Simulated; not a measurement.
Th IV, 87 electrons, occupied as [Rn] 5f1 (the NIST ground configuration).

Method: Dirac Kohn-Sham, HCTH/407, spin-unpolarised, spherical densities, point nucleus; open shells are shared between the two j in proportion to 2j + 1; computed with a radial shooting solver on a logarithmic mesh with Libxc functionals.

Energy parts (eV):
part                       energy
total                  -722437.41
kinetic                 876117.99
electron-nucleus      -1854692.42
Hartree                 269020.94
exchange-correlation    -12883.92

Orbitals (lengths in bohr, moments of r in powers of bohr; <r^-3> diverges for s and p1/2):
orbital,occ.,eigenvalue (eV),<r^2>,<r^-3>
1s1/2,2,-109810.4,0.0002782,-
2s1/2,2,-20369.18,0.004114,-
2p1/2,2,-19628.84,0.002849,-
2p3/2,4,-16194.60,0.004016,32620
3s1/2,2,-5120.763,0.02660,-
3p1/2,2,-4784.819,0.02395,-
3p3/2,4,-3997.732,0.03011,8018
3d3/2,4,-3462.442,0.02265,1425
3d5/2,6,-3300.734,0.02429,1110
4s1/2,2,-1302.038,0.1240,-
4p1/2,2,-1151.765,0.1241,-
4p3/2,4,-948.5405,0.1523,2090
4d3/2,4,-708.1011,0.1526,346.6
4d5/2,6,-670.4559,0.1617,263.0
4f5/2,6,-354.4665,0.1581,63.84
4f7/2,8,-344.8453,0.1627,59.91
5s1/2,2,-301.2449,0.5435,-
5p1/2,2,-243.9850,0.5950,-
5p3/2,4,-197.3162,0.7314,477.8
5d3/2,4,-113.7038,0.9483,64.24
5d5/2,6,-106.8482,1.009,48.09
6s1/2,2,-65.3644,2.645,-
6p1/2,2,-48.9664,3.291,-
6p3/2,4,-41.1007,4.134,78.87
5f5/2,0.428571,-23.4591,2.890,4.647
5f7/2,0.571429,-22.8006,3.028,4.256
6d3/2,0,-22.0238,7.705,6.892
6d5/2,0,-21.2932,8.180,5.148
7s1/2,0,-21.1105,12.74,-
7p1/2,0,-16.8128,16.23,-
7p3/2,0,-15.1538,19.02,17.80

The highest occupied level is 5f7/2 at -22.801 eV. The density falls to 0.001 e/bohr^3 at r = 3.67 bohr.

Run time: the run behind this took 0.33 s of wall time on one thread (processor not recorded).
